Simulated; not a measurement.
Reactions of `CNBCN`.

Computed with an electronic-structure code on PBE0-D4/def2-TZVP structures; ΔE is electronic, products minus reactants. CBS: MP2 limit from def2 TZ/QZ plus the TZ coupled-cluster correction, frozen cores. This one scheme is used for every species. Functionals use def2-TZVPP. Triplets are unrestricted, without spin–orbit coupling. For Br outer-core shells are correlated without core-valence functions, which leaves a few kJ/mol of doubt a bond. Scalar relativity is left out up to krypton. One conformer a species, not always the lowest.

```
                                             reaction  CCSD/CBS(def2) (eV)  PBE0-D4 (eV)
                    `CNBCN` + `OCF` → `NCOCF` + `BNC`                 0.35          0.33
                `CNBCN` + `NBCBr` → `NBCN` + `CNBCBr`                 0.11          0.12
                                    `CNBCN` → `CCNBN`                -1.50         -1.48
              `CNBCN` + `CB(C)O` → `NCBO` + `CNB(C)C`                -0.09         -0.12
`CNBCN` + `[SiH3]O[SiH3]` → `CNB[SiH3]` + `NCO[SiH3]`                 1.72          1.48
        `CNBCN` + `CC(C)(C)S` → `CSC(C)(C)C` + `NBCN`                -0.24         -0.26
                   `CNBCN` + CH₃OH → `COBCN` + CH₃NH₂                -0.04         -0.01
                          `CNBCN` + H₂ → `CBNC` + NH₃                -1.25         -1.20
                      `CNBCN` + NH₃ → `CNBN` + CH₃NH₂                -0.97         -0.98
                 `CNBCN` → `NBCN` + `[CH2]` (triplet)                 4.07          4.17
```

(1) Give the CCSD(T)/CBS values in the same order. (Estimate.)

Largest T1 diagnostic: 0.014, for `CNB[SiH3]`.

Results:

(1) Computed: 0.34, 0.11, -1.49, -0.11, 1.67, -0.26, -0.03, -1.22, -0.95, 4.19 eV.

Wall times of runs on species here (2 to 18 atoms): PBE0-D4/def2-TZVPP single point (24 runs), 0.05 to 4.3 s each on 2 to 4 threads, plus one NVIDIA H100 GPU for one of the runs; PBE0-D4/def2-TZVP vibrational analysis (17 runs), 0.15 s to 5.1 min each on 2 to 4 threads. They ran on various AMD EPYC, Arm Neoverse and Intel Xeon processors (where recorded). Some hosts and some GPUs were shared with other jobs. The program was a development build.
